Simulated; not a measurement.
The einsteinium ion Es34+, configuration [Kr] 4d10 4f14 5s2 5p3.

Method: scalar-relativistic Kohn-Sham, r2SCAN, spin-polarised, spherical densities, finite nucleus; open shells are filled with parallel spins first (spin-orbit coupling, left out, can overturn this in heavy ions); meta-GGA in the generalised Kohn-Sham scheme; Fermi nuclear charge, rms radius 5.85 fm (estimated from 0.836 A^(1/3) + 0.57 fm); computed with a radial shooting solver on a logarithmic mesh with Libxc functionals.

Energy parts (eV):
part                       energy
total                  -905142.14
kinetic                1103002.18
electron-nucleus      -2254211.34
Hartree                 259596.93
exchange-correlation    -13529.90

Orbitals (lengths in bohr, moments of r in powers of bohr):
[
 {"orbital": "1s up", "occ.": "1", "eigenvalue (eV)": "-140221.7", "<r^2>": "0.0002114", "<1/r>": "140.8"},
 {"orbital": "1s down", "occ.": "1", "eigenvalue (eV)": "-140219.7", "<r^2>": "0.0002114", "<1/r>": "140.8"},
 {"orbital": "2s up", "occ.": "1", "eigenvalue (eV)": "-27891.40", "<r^2>": "0.003123", "<1/r>": "33.29"},
 {"orbital": "2s down", "occ.": "1", "eigenvalue (eV)": "-27890.91", "<r^2>": "0.003123", "<1/r>": "33.29"},
 {"orbital": "2p up", "occ.": "3", "eigenvalue (eV)": "-22729.22", "<r^2>": "0.002915", "<1/r>": "26.57"},
 {"orbital": "2p down", "occ.": "3", "eigenvalue (eV)": "-22728.07", "<r^2>": "0.002915", "<1/r>": "26.57"},
 {"orbital": "3s up", "occ.": "1", "eigenvalue (eV)": "-7996.366", "<r^2>": "0.01997", "<1/r>": "12.20"},
 {"orbital": "3s down", "occ.": "1", "eigenvalue (eV)": "-7995.647", "<r^2>": "0.01997", "<1/r>": "12.20"},
 {"orbital": "3p up", "occ.": "3", "eigenvalue (eV)": "-6581.514", "<r^2>": "0.02209", "<1/r>": "10.34"},
 {"orbital": "3p down", "occ.": "3", "eigenvalue (eV)": "-6580.654", "<r^2>": "0.02209", "<1/r>": "10.34"},
 {"orbital": "3d up", "occ.": "5", "eigenvalue (eV)": "-5490.629", "<r^2>": "0.01852", "<1/r>": "9.492"},
 {"orbital": "3d down", "occ.": "5", "eigenvalue (eV)": "-5489.671", "<r^2>": "0.01852", "<1/r>": "9.492"},
 {"orbital": "4s up", "occ.": "1", "eigenvalue (eV)": "-2868.911", "<r^2>": "0.08958", "<1/r>": "5.380"},
 {"orbital": "4s down", "occ.": "1", "eigenvalue (eV)": "-2867.126", "<r^2>": "0.08959", "<1/r>": "5.377"},
 {"orbital": "4p up", "occ.": "3", "eigenvalue (eV)": "-2401.823", "<r^2>": "0.1058", "<1/r>": "4.657"},
 {"orbital": "4p down", "occ.": "3", "eigenvalue (eV)": "-2400.163", "<r^2>": "0.1057", "<1/r>": "4.656"},
 {"orbital": "4d up", "occ.": "5", "eigenvalue (eV)": "-1980.480", "<r^2>": "0.1129", "<1/r>": "4.219"},
 {"orbital": "4d down", "occ.": "5", "eigenvalue (eV)": "-1978.544", "<r^2>": "0.1126", "<1/r>": "4.222"},
 {"orbital": "4f up", "occ.": "7", "eigenvalue (eV)": "-1556.692", "<r^2>": "0.1040", "<1/r>": "3.901"},
 {"orbital": "4f down", "occ.": "7", "eigenvalue (eV)": "-1554.628", "<r^2>": "0.1035", "<1/r>": "3.906"},
 {"orbital": "5s up", "occ.": "1", "eigenvalue (eV)": "-1361.279", "<r^2>": "0.3240", "<1/r>": "2.673"},
 {"orbital": "5s down", "occ.": "1", "eigenvalue (eV)": "-1348.484", "<r^2>": "0.3217", "<1/r>": "2.693"},
 {"orbital": "5p up", "occ.": "3", "eigenvalue (eV)": "-1189.270", "<r^2>": "0.3844", "<1/r>": "2.379"},
 {"orbital": "5p down", "occ.": "0", "eigenvalue (eV)": "-1175.735", "<r^2>": "0.3840", "<1/r>": "2.384"}
]

The highest occupied level is 5p up at -1189.3 eV. The electron density at the nucleus is 1.256e+07 e/bohr^3 (large components only). For comparison, the ionisation energy in NIST's Atomic Spectra Database is 1180 eV (theoretical). In exact Kohn-Sham theory the highest level is minus the ionisation energy, but local and semilocal functionals leave it too shallow, through self-interaction and a potential that decays too fast; potentials with the right tail come closer.

Cost: the run behind this took 0.34 s (wall time) on one thread (processor not recorded).
